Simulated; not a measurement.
Coupled-cluster diagnostics for MnF2.

Geometry of the doublet (PBE0-D4/def2-TZVP):

```xyz
3

Mn    0.0001   -0.0001    0.0000
F    -1.1726   -0.6687    1.1219
F     1.1725    0.6688   -1.1219
```

Correlated methods freeze 7 core orbitals; core or outer-core shells of Mn are correlated, in sets that lack core-valence functions. At PBE0-D4/def2-TZVP a triplet of charge 1 lies 2.13 eV below the restricted singlet at the same geometry. At PBE0-D4/def2-TZVPD a triplet of charge -1 lies 2.07 eV below the restricted singlet at the same geometry. The structure comes from a short search, and lower isomers may exist.

Geometry of the charge 0 sextet (PBE0-D4/def2-TZVP):

```xyz
3

Mn    0.000    0.000    0.000
F    -0.391   -1.681   -0.482
F     0.391    1.681    0.482
```

Question: Estimate the CCSD(T) correlation energy, the shares of MP2 and (T), T1 and the reference's ⟨S²⟩ for: charge 0, sextet, own geometry in def2-TZVPP; charge 1, singlet, vertical in def2-TZVPP; charge -1, singlet, vertical in def2-TZVPD; and the rough time on 4 threads of Arm Neoverse V1 on a shared host.

Answer: 
```tsv
state	basis	correlation (eV)	MP2 share (%)	(T) share (%)	T1	⟨S²⟩ (pure)	wall time	remarks
charge 0, sextet, own geometry	def2-TZVPP	-27.074	97.4	2.7	0.021	8.76 (8.75)	12 s	–
charge 1, singlet, vertical	def2-TZVPP	-29.134	93.0	5.2	0.070	0.00 (0.00)	41 s	large T1, restricted SCF unstable
charge -1, singlet, vertical	def2-TZVPD	-28.160	97.4	3.8	0.045	0.00 (0.00)	58 s	restricted SCF unstable
```
Customary marks for T1 are 0.02 (closed shells), 0.045 (open shells) and about 0.05 (3d metals). T1 exceeds 0.02 in 3 of 3 rows and 0.045 in 1; the higher it lies, the less the single-reference result can be trusted.
